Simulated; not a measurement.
Reactions of C5H15FN2SeTi, SMILES `C[Se][Ti]([F])([N](C)C)[N](C)C`.

Program: an electronic-structure code. Geometries: PBE0-D4/def2-TZVP. ΔE: electronic, gas phase. CBS: MP2 limit from def2 TZ/QZ plus the TZ coupled-cluster correction, frozen cores. Functionals use def2-TZVPP. For Ga, Ge, Se, Ti outer-core shells are correlated without core-valence functions, which leaves a few kJ/mol of doubt a bond. Scalar relativity is left out up to krypton. Each species was taken in one conformer, which may not be the lowest.

```csv
reaction,CCSD(T)/CBS(def2) (kJ/mol)
`C[Se][Ti]([F])([N](C)C)[N](C)C` + `[NH2][GaH2]` → `C[Se][GaH2]` + `C[N](C)[Ti]([NH2])([F])[N](C)C`,?
`C[Se][Ti]([F])([N](C)C)[N](C)C` + `CN(C)CO` → `C[Se]CO` + `C[N](C)[Ti]([F])([N](C)C)[N](C)C`,37
`C[Se][Ti]([F])([N](C)C)[N](C)C` + `[NH2][Al]([Cl])[Cl]` → `C[Se][Al]([Cl])[Cl]` + `C[N](C)[Ti]([NH2])([F])[N](C)C`,33
`C[Se][Ti]([F])([N](C)C)[N](C)C` + `C[N](C)[GaH2]` → `C[N](C)[Ti]([F])([N](C)C)[N](C)C` + `C[Se][GaH2]`,-20
`C[Se][Ti]([F])([N](C)C)[N](C)C` + `[CH3][Ge]([NH2])([F])[Cl]` → `C[N](C)[Ti]([NH2])([F])[N](C)C` + `C[Se][Ge]([CH3])([F])[Cl]`,15
```

Fill in the missing values. (An estimate is asked.)

The program gave: `C[Se][Ti]([F])([N](C)C)[N](C)C` + `[NH2][GaH2]` → `C[Se][GaH2]` + `C[N](C)[Ti]([NH2])([F])[N](C)C`: -4.2 kJ/mol.

Largest T1 diagnostic: 0.022, for `C[N](C)[Ti]([NH2])([F])[N](C)C`.

Wall times of runs on species here (6 to 29 atoms): PBE0-D4/def2-TZVPP single point (12 runs), 0.45 to 8.5 s each on 2 to 11 threads, plus one NVIDIA H100 GPU for 4 of the runs; PBE0-D4/def2-TZVP vibrational analysis (7 runs), 11 s to 5 min each on 2 to 4 threads. They ran on various AMD EPYC, Arm Neoverse and Intel Xeon processors (where recorded). Some hosts and some GPUs were shared, so the times are rough. The program was a development build.
